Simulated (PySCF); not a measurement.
Ga (SMILES [Ga-]), charge -1, triplet. Base run: HF/cc-pVTZ run with PySCF.

PySCF was given this input:
```python
from pyscf import gto, scf

mol = gto.M(
    atom='''
Ga    0.000000    0.000000    0.000000
''',
    basis='cc-pvtz',
    charge=-1,
    spin=2,
    verbose=3,
)

mf = scf.UHF(mol)
mf.kernel()
```

Each row names what was changed in the base input (with any setting that the change needs).

| change | ΔE vs base (kcal/mol) | <S^2> | SCF cycles |
|---|---|---|---|
| base | 0.000 | 2.015 | 9 |
| charge = 0; multiplicity = 4; reference = restricted open-shell | 64.2 | 3.750 | 8 |
| charge = 0; multiplicity = 4 | 63.2 | 3.752 | 8 |
| charge = -1; multiplicity = 7 | 565.1 | 12.001 | 9 |
| charge = -1; multiplicity = 1 | 28.77 | 0.000 | 7 |
| charge = 0; multiplicity = 2 | -7.79 | 0.763 | 8 |
| charge = 1; multiplicity = 3; reference = restricted open-shell | 221.6 | 2.000 | 8 |
| reference = restricted open-shell | 2.09 | 2.000 | 7 |
| charge = 1; multiplicity = 3 | 221.0 | 2.001 | 8 |
| charge = -1; multiplicity = 5 | 46.41 | 6.003 | 7 |
| charge = -2; multiplicity = 2 | 159.2 | 0.764 | 10 |

Open shells are given as the SCF converged; they aren't shown to be the lowest states, and a large step between rows can be another state.

All states are at the same geometry, so the differences are vertical. Another spin state of an ion may lie lower. Anions depend strongly on diffuse functions, and one that lies above the neutral species isn't bound at this level. A row whose <S^2> is well above S(S+1) is a mixture of spin states.
